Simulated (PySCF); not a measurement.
C₇H₅ (doublet state).
Numbering: `[CH:1]1[c:2]2[cH:3][cH:4][cH:5][cH:6][c:7]21` (hydrogens: H8 on C1; H9 on C3; H10 on C4; H11 on C5; H12 on C6)

Cartesian coordinates in Å at the PBE0-D3(BJ)/def2-SVP level; atoms count from 1:
```
atom  x, y, z in Å
C1     1.1058    0.0258   -1.9510
C2     0.5292    0.7140   -0.8828
C3    -0.0152    1.4684    0.1344
C4    -0.6256    0.6818    1.1522
C5    -0.6623   -0.7116    1.1114
C6    -0.0935   -1.4717    0.0504
C7     0.4918   -0.6905   -0.9229
H8     1.6370    0.0387   -2.8987
H9     0.0047    2.5584    0.1816
H10   -1.0864    1.1889    2.0039
H11   -1.1509   -1.2413    1.9335
H12   -0.1321   -2.5621    0.0358
```

Computed, not measured: UKS B3LYP, IGLO-III on C, pcH-1 on H, non-relativistic, mean-field spin-orbit, GIAO in PySCF. Isolated species at its PBE0-D3(BJ)/def2-SVP geometry, gas phase. The SCF solution wasn't tested for stability.

Match the computed a_iso(13C) values +53.6, -25.2, +11.2 MHz (means over equivalent nuclei) with the sites C1; C2/C7; C3/C6.

```json
{"site": "C1", "a_iso (MHz)": "+53.6", "ρ(0) (bohr⁻³)": "+0.0477", "position": "largest spin population", "distance from C1 (Å)": "0.00", "spin population": "+0.56", "largest |T| (MHz)": "88.5"}
{"site": "C2/C7", "a_iso (MHz)": "-25.2", "ρ(0) (bohr⁻³)": "-0.0224", "position": "1 bond from C1", "distance from C1 (Å)": "1.40", "spin population": "-0.04", "largest |T| (MHz)": "5.0"}
{"site": "C3/C6", "a_iso (MHz)": "+11.2", "ρ(0) (bohr⁻³)": "+0.0099", "position": "2 bonds from C1", "distance from C1 (Å)": "2.77", "spin population": "+0.19", "largest |T| (MHz)": "31.5"}
```

Match the computed a_iso(1H) values -43.5, -13.5, -9.7 MHz (means over equivalent nuclei) with the sites H8; H9/H12; H10/H11.

| site | a_iso (MHz) | ρ(0) (bohr⁻³) | position | distance from C1 (Å) | bound to | spin population there | largest \|T\| (MHz) |
| --- | --- | --- | --- | --- | --- | --- | --- |
| H8 | -43.5 | -0.0097 | 1 bond from C1 | 1.09 | C1 | +0.56 | 21.9 |
| H9/H12 | -13.5 | -0.0030 | 3 bonds from C1, on C3 of spin population +0.19 | 3.49 | C3/C6 | +0.19 | 9.3 |
| H10/H11 | -9.7 | -0.0022 | 4 bonds from C1, on C4 of spin population +0.11 | 4.67 | C4/C5 | +0.11 | 7.3 |

ρ(0) is the spin density at the nucleus and T the dipolar tensor; entries for several nuclei are means. The Mulliken spin populations are largest on C1 (+0.56), C3 (+0.19), C6 (+0.19) and C4 (+0.11). Three atoms exceed +0.15. The angles at C1 add up to 360.0°, so it is planar.

Examples of negative spin density at the nucleus (bohr⁻³): C2/C7 (-0.0224), H8 (-0.0097) and H9/H12 (-0.0030).

C1, the radical centre as drawn in `[CH]1c2ccccc21`, holds a spin population of +0.56 out of 1.

The PySCF run behind this (12 atoms in its input) needed 51 s of wall time on one thread (processor not recorded).
